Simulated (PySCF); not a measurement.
CH₆Cl₂OSi₂, SMILES C[Si](Cl)(Cl)O[SiH3]. Heavy atoms are numbered as in [CH3:1][Si:2]([Cl:3])([Cl:4])[O:5][SiH3:6]. Hydrogens are named by the atom that carries them.

Geometry optimised at B3LYP-D3(BJ)/def2-SVP. Other conformers were not sampled.

Level of theory: PySCF with r2SCAN/def2-TZVP.

Atomic charges (e), one atom of each kind:

```csv
atom,Mulliken,meta-Löwdin,Löwdin,IAO
C1 (CH3),-0.45,-0.63,-0.44,-0.77
Si2,0.71,1.18,-0.50,1.30
Cl3,-0.25,-0.31,0.23,-0.33
O5,-0.43,-0.82,-0.01,-0.88
Si6 (SiH3),0.35,0.75,0.20,0.88
H on C1,0.14,0.15,0.14,0.18
H on Si6,-0.03,-0.11,-0.04,-0.14
```

Give the Mayer and Wiberg (Löwdin basis) orders of the bonds. (The exact figures need the calculation; the answer reports its results.)


```
bond     Mayer  Wiberg
-------  -----  ------
C1–Si2    1.04    1.23
Si2–Cl3   1.14    1.77
Si2–Cl4   1.15    1.78
Si2–O5    1.18    1.59
O5–Si6    1.08    1.51
```
